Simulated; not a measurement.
Kinetic energies: the exact non-interacting value of the Kohn-Sham orbitals and orbital-free approximations, in hartree. Species: Se+ [Ar] 3d10 4s2 4p3; No+ [Rn] 5f14 7s1; Pr18+ [Kr] 4d5; Cu+ [Ar] 3d10. Method: non-relativistic Kohn-Sham, r2SCAN, spin-polarised, spherical densities, point nucleus; meta-GGA in the generalised Kohn-Sham scheme; computed with a radial shooting solver on a logarithmic mesh with Libxc functionals. Every spin shell is full or empty, so the densities are truly spherical. Functionals are evaluated on that one density, not self-consistently.

| functional | Se+ | No+ | Pr18+ | Cu+ |
|---|---|---|---|---|
| exact | 2399.76 | 32788.9 | 8798.96 | 1639.05 |
| Thomas-Fermi | 2255.8 | 31395 | 8346.6 | 1533.6 |
| von Weizsacker | 1135.4 | 10696 | 3528.7 | 819.07 |
| TF + vW/5 | 2482.9 | 33534 | 9052.3 | 1697.4 |
| revAPBEK | 2407.5 | 32849 | 8821.7 | 1642.6 |
| Perdew 92 | 2382.2 | 32586 | 8739.4 | 1624.8 |
| Thakkar | 2388.3 | 32517 | 8743.2 | 1630.0 |
| Pearson | 2373.1 | 32541 | 8718.1 | 1617.3 |
| LKT | 2935.3 | 37558 | 10420 | 2027.5 |
| PG1 | 2823.4 | 36498 | 10072 | 1946.9 |
| DePristo-Kress | 2397.7 | 32727 | 8787.8 | 1635.7 |
| Ernzerhof | 2390.5 | 32644 | 8763.0 | 1631.1 |

Timing: 4 timed runs behind this took 0.25 to 0.52 s of wall time each, on one thread (processor not recorded).
